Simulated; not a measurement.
Reactions of ClH₃O₃Zr, SMILES `[OH][Zr]([OH])([OH])[Cl]`.

Gas-phase electronic energies from the program, PBE0-D4/def2-TZVP geometries. CBS: MP2 limit from def2 TZ/QZ plus the TZ coupled-cluster correction, frozen cores. This one scheme is used for every species. DFT in def2-TZVPP. def2 core potentials past Kr. For Ge, I, Se, Zr outer-core shells are correlated without core-valence functions, which leaves a few kJ/mol of doubt a bond. Scalar relativity is left out up to krypton. Each species was taken in one conformer, which may not be the lowest.

```tsv
reaction	CCSD(T)/CBS(def2) (kJ/mol)
`[OH][Zr]([OH])([OH])[Cl]` + `[F][Ge]([F])([F])[c]1ccccc1` → `[OH][Zr]([OH])([Cl])[c]1ccccc1` + `[OH][Ge]([F])([F])[F]`	?
`[OH][Zr]([OH])([OH])[Cl]` + `Ic1ccccc1` → `[OH][Zr]([OH])([OH])[I]` + `Clc1ccccc1`	22
`[OH][Zr]([OH])([OH])[Cl]` + `C[SeH]` → `C[Se][Zr]([OH])([OH])[OH]` + HCl	69
`[OH][Zr]([OH])([OH])[Cl]` + `CC(C)[O][Ge][F]` → `CC(C)[O][Zr]([OH])([OH])[Cl]` + `[OH][Ge][F]`	-17
`[OH][Zr]([OH])([OH])[Cl]` + CH₃NH₂ → `C[NH][Zr]([OH])([OH])[OH]` + HCl	112
```

Q: Fill in the missing values. (Estimate.)

A: The calculation gave: `[OH][Zr]([OH])([OH])[Cl]` + `[F][Ge]([F])([F])[c]1ccccc1` → `[OH][Zr]([OH])([Cl])[c]1ccccc1` + `[OH][Ge]([F])([F])[F]`: +137.3 kJ/mol.

Largest T1 diagnostic: 0.016, for `[OH][Zr]([OH])([OH])[Cl]`.

Wall times of runs on species here: PBE0-D4/def2-TZVP vibrational analysis (12 runs), 1.5 s to 4.5 min each. They ran on 2 to 8 threads of various AMD EPYC and Arm Neoverse processors (where recorded), plus one NVIDIA H100 GPU for 4 of the runs. Some shared hosts and GPUs; development build.
